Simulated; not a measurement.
Sm4+, 58 electrons, occupied as [Xe] 4f4.

Calculated with a radial shooting solver on a logarithmic mesh with Libxc functionals: Dirac Kohn-Sham, PBE, spin-unpolarised, spherical densities, finite nucleus; open shells fill j = l - 1/2 first; Fermi nuclear charge, rms radius 5.0819 fm.

Energy parts (hartree):
| part | energy |
|---|---|
| total | -10430.8341 |
| kinetic | 11309.5215 |
| electron-nucleus | -25449.0169 |
| Hartree | 3943.2296 |
| exchange-correlation | -234.5684 |

Orbitals (lengths in bohr, moments of r in powers of bohr; r(max) is where P^2 peaks; r(90%) holds 90 % of the orbital's charge):
| orbital | occ. | eigenvalue (hartree) | r(90%) | r(max) | <1/r> | <r> | small-component weight |
|---|---|---|---|---|---|---|---|
| 1s1/2 | 2 | -1715.354 | 0.0411 | 0.01449 | 68.81 | 0.02274 | 5.31e-02 |
| 2s1/2 | 2 | -281.7939 | 0.150 | 0.08232 | 16.35 | 0.09650 | 1.17e-02 |
| 2p1/2 | 2 | -267.2051 | 0.133 | 0.06237 | 16.33 | 0.08074 | 1.17e-02 |
| 2p3/2 | 4 | -245.0554 | 0.142 | 0.06800 | 14.56 | 0.08736 | 1.09e-02 |
| 3s1/2 | 2 | -63.30392 | 0.374 | 0.2339 | 5.944 | 0.2546 | 3.66e-03 |
| 3p1/2 | 2 | -57.02389 | 0.367 | 0.2209 | 5.858 | 0.2442 | 3.60e-03 |
| 3p3/2 | 4 | -52.54020 | 0.385 | 0.2329 | 5.411 | 0.2570 | 3.37e-03 |
| 3d3/2 | 4 | -41.64356 | 0.357 | 0.1858 | 5.284 | 0.2287 | 3.25e-03 |
| 3d5/2 | 6 | -40.67034 | 0.363 | 0.1892 | 5.172 | 0.2326 | 3.19e-03 |
| 4s1/2 | 2 | -14.12527 | 0.829 | 0.5391 | 2.486 | 0.5772 | 1.16e-03 |
| 4p1/2 | 2 | -11.71156 | 0.859 | 0.5447 | 2.381 | 0.5906 | 1.09e-03 |
| 4p3/2 | 4 | -10.71626 | 0.899 | 0.5700 | 2.232 | 0.6189 | 1.01e-03 |
| 4d3/2 | 4 | -6.73648 | 0.986 | 0.5805 | 2.019 | 0.6576 | 8.56e-04 |
| 4d5/2 | 6 | -6.55665 | 1.00 | 0.5887 | 1.982 | 0.6675 | 8.35e-04 |
| 5s1/2 | 2 | -3.19525 | 1.92 | 1.230 | 0.9941 | 1.344 | 2.71e-04 |
| 5p1/2 | 2 | -2.49478 | 2.12 | 1.327 | 0.8964 | 1.474 | 2.26e-04 |
| 5p3/2 | 4 | -2.33533 | 2.23 | 1.391 | 0.8470 | 1.545 | 2.07e-04 |
| 4f5/2 | 4 | -1.91306 | 1.41 | 0.5929 | 1.508 | 0.8436 | 5.12e-04 |
| 4f7/2 | 0 | -1.88890 | 1.42 | 0.5972 | 1.495 | 0.8513 | 5.05e-04 |

The highest occupied level is 4f5/2 at -52.057 eV. For comparison, the ionisation energy in NIST's Atomic Spectra Database is 62.7 eV (semi-empirical). In exact Kohn-Sham theory the highest level is minus the ionisation energy, but local and semilocal functionals leave it too shallow, through self-interaction and a potential that decays too fast; potentials with the right tail come closer. Summed over all electrons, <r^2> = 32.91 bohr^2, which gives a Langevin (diamagnetic) susceptibility term of -26.1 x 10^-6 cm^3/mol. The electron density at the nucleus is 5.332e+05 e/bohr^3. The density falls to 0.001 e/bohr^3 at r = 3.16 bohr.

Beside tabulated values, note that spin-unpolarised runs miss the spin-polarisation part of the exchange energy of open shells.

Run time: the calculation behind this took 0.11 s of wall time on one thread (processor not recorded).
